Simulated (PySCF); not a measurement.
# 17O chemical shifts

PySCF calculation with PBE0/pcSseg-1 with gauge-including orbitals and geometry: GFN2-xTB; no solvent, non-relativistic, one computed conformer, averaged over atoms made equivalent by symmetry, fast rotation or ring inversion.

Shieldings were converted by a linear fit to measured shifts: 17O: δ = 266.70 − 0.911σ (rms 10.7 ppm, 155 shifts, 12.2 ppm with the 3 outliers that the fit left out vs liquid water, solution or neat liquid). A few per cent of atoms miss by over 2 rms, more outside the fitted compound classes.

Question: Give the 17O shifts of `C=C[Si@]1(Cl)OCC[SiH2]O1`, `O=CO[C@@H]1[SiH2][SiH2]C[C@H]1Cl`, `C=C(C)P(C(C)=O)C(F)(F)F`, `CO[SiH](O)O`, `O=P1(C(F)=C(F)F)CCCC1`, `COC[SiH2][SiH2]O`, `CO[SiH2]/C=C(/C=O)[SiH2]Cl`.

Answer: 
| compound | environment | δ (ppm) |
| --- | --- | --- |
| [CH2:1]=[CH:2][Si@:3]1([Cl:4])[O:5][CH2:6][CH2:7][SiH2:8][O:9]1 | O5: oxygen bonded to C, Si, in a 6-membered ring | 28.8 |
| [CH2:1]=[CH:2][Si@:3]1([Cl:4])[O:5][CH2:6][CH2:7][SiH2:8][O:9]1 | O9: oxygen bonded to 2 Si, in a 6-membered ring | 25.5 |
| [O:1]=[CH:2][O:3][C@@H:4]1[SiH2:5][SiH2:6][CH2:7][C@H:8]1[Cl:9] | O1: ester carbonyl oxygen | 360.4 |
| [O:1]=[CH:2][O:3][C@@H:4]1[SiH2:5][SiH2:6][CH2:7][C@H:8]1[Cl:9] | O3: ester alkoxy oxygen | 170.5 |
| C=C(C)P(C(C)=O)C(F)(F)F | carbonyl oxygen | 639.6 |
| [CH3:1][O:2][SiH:3]([OH:4])[OH:5] | O4/5: oxygen bonded to Si, H (×2) | 5.9 |
| [CH3:1][O:2][SiH:3]([OH:4])[OH:5] | O2: oxygen bonded to C, Si | -10.6 |
| O=P1(C(F)=C(F)F)CCCC1 | P=O oxygen | 73.8 |
| [CH3:1][O:2][CH2:3][SiH2:4][SiH2:5][OH:6] | O2: ether oxygen | -31.2 |
| [CH3:1][O:2][CH2:3][SiH2:4][SiH2:5][OH:6] | O6: oxygen bonded to Si, H | -38.7 |
| [CH3:1][O:2][SiH2:3]/[CH:4]=[C:5](/[CH:6]=[O:7])[SiH2:8][Cl:9] | O7: aldehyde oxygen | 594.3 |
| [CH3:1][O:2][SiH2:3]/[CH:4]=[C:5](/[CH:6]=[O:7])[SiH2:8][Cl:9] | O2: oxygen bonded to C, Si | -40.0 |

Cost: 7 timed runs behind this (PBE0/pcSseg-1 NMR shielding; inputs of 11 to 19 atoms) took 21 to 90 s of wall time each (median 60 s), on one thread of Arm Neoverse N1 or Arm Neoverse V1 (where recorded). Some hosts were shared with other jobs, which can slow a run.
